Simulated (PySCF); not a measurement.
**Solvent effects on NMR parameters**

Cartesian coordinates in Å; atom numbers follow the order of the lines, from 1:
```xyz
19

C     0.855    2.515   -0.666
C     1.006    1.313   -1.237
Si    0.159   -0.178   -0.550
O     1.245   -1.364   -0.215
C     2.531   -1.230    0.321
O    -1.059   -0.803   -1.501
C    -2.226   -0.973   -0.721
C    -2.163    0.047    0.428
O    -0.802    0.232    0.759
H     1.349    3.413   -1.053
H     0.225    2.643    0.221
H     1.651    1.224   -2.120
H     2.517   -1.377    1.415
H     3.189   -1.995   -0.119
H     2.973   -0.238    0.117
H    -2.262   -2.005   -0.325
H    -3.117   -0.818   -1.349
H    -2.719   -0.307    1.312
H    -2.604    1.011    0.114
```

GIAO PBE0/pcSseg-1 in PySCF on one PBE0-D3(BJ)/def2-SVP conformer, non-relativistic, equivalent nuclei averaged. Solvents enter as an IEF-PCM continuum (cyclohexane with ε = 2.0, dichloromethane with ε = 8.9) around the gas-phase geometry. Shifts are referred to TMS computed in the same medium.

Gas phase, δ in ppm: C1 150.9, C2 135.1, C7/C8 67.3, C5 51.8, Si3 -24.9, H11 6.57, H10 6.51, H12 6.07, H16/H18 3.98, H17/H19 3.85, H13/H14/H15 3.60. Dipole moment 1.31 D.

Task: How does each δ change in the continuum?

Result: 
```json
{"atoms": "C1", "environment": "terminal =CH2 carbon", "Δδ, cyclohexane": "+1.3", "Δδ, dichloromethane": "+3.1"}
{"atoms": "C2", "environment": "alkene CH", "Δδ, cyclohexane": "0.0", "Δδ, dichloromethane": "0.0"}
{"atoms": "C7/C8", "environment": "sp3 CH2 bonded to O", "Δδ, cyclohexane": "+0.3", "Δδ, dichloromethane": "+0.8"}
{"atoms": "C5", "environment": "methyl carbon bonded to O", "Δδ, cyclohexane": "+0.5", "Δδ, dichloromethane": "+1.1"}
{"atoms": "Si3", "environment": "silicon bonded to C, 3 O, in a 5-membered ring", "Δδ, cyclohexane": "+0.4", "Δδ, dichloromethane": "+0.9"}
{"atoms": "H11", "environment": "hydrogen on a terminal =CH2 carbon", "Δδ, cyclohexane": "+0.04", "Δδ, dichloromethane": "+0.08"}
{"atoms": "H10", "environment": "hydrogen on a terminal =CH2 carbon", "Δδ, cyclohexane": "+0.10", "Δδ, dichloromethane": "+0.22"}
{"atoms": "H12", "environment": "hydrogen on an alkene CH", "Δδ, cyclohexane": "+0.06", "Δδ, dichloromethane": "+0.13"}
{"atoms": "H16/H18", "environment": "hydrogen on an sp3 CH2 bonded to O", "Δδ, cyclohexane": "+0.05", "Δδ, dichloromethane": "+0.11"}
{"atoms": "H17/H19", "environment": "hydrogen on an sp3 CH2 bonded to O", "Δδ, cyclohexane": "+0.07", "Δδ, dichloromethane": "+0.15"}
{"atoms": "H13/H14/H15", "environment": "hydrogen on a methyl carbon bonded to O", "Δδ, cyclohexane": "+0.04", "Δδ, dichloromethane": "+0.09"}
```

Changes are relative to the gas phase. The dipole moment becomes 1.45 D in cyclohexane, 1.64 D in dichloromethane.

Task: Which of the listed nuclei move most (in ppm), and what does the model miss? (N and O are left out, as their reference compounds move with the solvent too.)

Result: C1 (terminal =CH2 carbon, +3.1 ppm) in dichloromethane. A continuum only polarises the solute; specific hydrogen bonds, the anisotropy of aromatic solvents and changes of geometry or conformer are outside it.

Run times: 3 timed runs behind this (PBE0/pcSseg-1 NMR shielding; inputs of 19 atoms) took 33 to 35 s of wall time each, on one thread of Arm Neoverse V2. The hosts were shared with other jobs, which can slow a run.
